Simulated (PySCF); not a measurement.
## Dipole moment and polarisability of Ga(AsMe3)Et3

Species: Ga(AsMe3)Et3, C9H24AsGa.
Structure used (PBE0-D3(BJ)/def2-SVP), in Å, numbered top down from 1:
```
atom  x, y, z in Å
Ga1    0.0016    0.0179   -1.3020
As2   -0.0027   -0.0257    1.3156
C3     1.4787    0.8635    2.2069
C4    -1.5279    0.8009    2.1934
C5     0.0302   -1.7697    2.1744
H6     1.3936    0.7779    3.2998
H7     1.4844    1.9239    1.9186
H8     2.4211    0.4080    1.8719
H9    -1.5978    1.8500    1.8738
H10   -2.4442    0.2814    1.8798
H11   -1.4307    0.7527    3.2877
H12   -0.8379   -2.3518    1.8355
H13    0.9430   -2.3007    1.8712
H14    0.0062   -1.6723    3.2695
C15    1.9831   -0.0487   -1.6034
C16    2.6692   -1.3070   -1.0821
H17    2.4484    0.8523   -1.1655
H18    2.1494    0.0421   -2.6923
H19    3.7536   -1.3296   -1.2903
H20    2.5600   -1.4136    0.0123
H21    2.2379   -2.2200   -1.5243
C22   -0.9294    1.7732   -1.5770
C23   -0.1986    2.9860   -1.0112
H24   -1.9524    1.7130   -1.1648
H25   -1.0660    1.8964   -2.6669
H26   -0.7163    3.9407   -1.2127
H27   -0.0789    2.9218    0.0855
H28    0.8184    3.0795   -1.4259
C29   -1.0594   -1.6512   -1.6321
C30   -2.4793   -1.6262   -1.0762
H31   -0.5069   -2.5228   -1.2381
H32   -1.0923   -1.8029   -2.7265
H33   -3.0534   -2.5418   -1.3041
H34   -2.4912   -1.5168    0.0233
H35   -3.0586   -0.7771   -1.4748
```

Level: PBE0/def2-SVPD (PySCF), static field, nuclei fixed, core orbitals frozen in the response. The polarisability tensor in these axes (au):

```
x   173.36  -0.03   0.04
y    -0.03 173.21  -0.12
z     0.04  -0.12 173.13
```

Q: Diagonalise the tensor; give its mean and Δα, where Δα² is half the sum of the squared differences of the eigenvalues.

A: Principal values 173.05, 173.27 and 173.38 au; mean 173.24 au = 25.67 Å³ = 28.56 × 10⁻⁴⁰ C²·m²/J; Δα = 0.29 au (0 % of the mean).

Q: What is the dipole moment, and where does it point?

A: (0.00, -0.07, 4.12) D, 4.12 D in size, pointing from the negative to the positive side. Measured along this direction, the outermost atoms are H25, H32 and H18 at the negative end and H14, H6 and H11 at the positive end.

Q: Estimate the molar refractivity from the static electronic polarisability.

A: Lorentz–Lorenz: R = (4π/3)N_A α = 2.5225 cm³/(mol·Å³) × 25.67 Å³ = 64.8 cm³/mol, in the limit of long wavelengths.

Q: Find the Langevin capture rate constant for NH4+ (18.034 u) meeting this molecule (276.035 u), k = 2.342 × 10⁻⁹ cm³/s × √(α in Å³ / reduced mass in u).

A: The reduced mass is 16.93 u, so k = 2.88 × 10⁻⁹ cm³/s. The formula leaves out the permanent dipole, which adds to the capture rate.

Q: Give the eigenvalues of the traceless quadrupole moment Θ = ½Σq(3rr − r²1), origin at the centre of nuclear charge.

A: -3.89, -3.85, 7.74 D·Å. The values depend on the origin, since the dipole doesn't vanish. The electronic extent ⟨r²⟩ about the same centre is 3145 bohr², a root-mean-square distance of 2.49 Å for the 142 electrons.

Q: Refractivity n − 1 of an ideal gas of it at 273.15 K and 1 atm, from the electronic α?

A: N = p/kT = 2.6868 × 10¹⁹ cm⁻³, so n − 1 = 2π × N × 25.67 × 10⁻²⁴ cm³ = 4334 × 10⁻⁶ at long wavelengths.

Q: Sum over states: ᾱ = Σ f/ω², ω in Eh. What share falls to these 15 lowest TDDFT singlets (eV, f)? 5.63, 0.0041; 5.63, 0.0046; 5.77, 0.0122; 5.79, 0.0143; 5.81, 0.0071; 5.82, 0.0061; 6.09, 0.0129; 6.10, 0.0134; 6.36, 0.0258; 6.48, 0.0296; 6.48, 0.0282; 6.58, 0.0262; 6.59, 0.0275; 6.66, 0.0022; 6.73, 0.0365.

A: They add up to 4.65 au, 2.7 % of the 173.24 au; the largest single term is 0.60 au, from the state at 6.73 eV. Terms in order: 0.10, 0.11, 0.27, 0.32, 0.16, 0.13, 0.26, 0.27, 0.47, 0.52, 0.50, 0.45, 0.47, 0.04, 0.60 au. Higher excitations give the rest. The strengths listed sum to 0.251.

Isolated species at its PBE0-D3(BJ)/def2-SVP geometry (one conformer only). The calculation is non-relativistic, for gallium and arsenic too.

Run time: the TDDFT PBE0/def2-SVPD run behind this (35 atoms in its input) took 11 min of wall time on 2 threads of Intel Xeon at 2.5 GHz, with a peak memory of 3.6 GiB. The host was shared, so the time is rough.
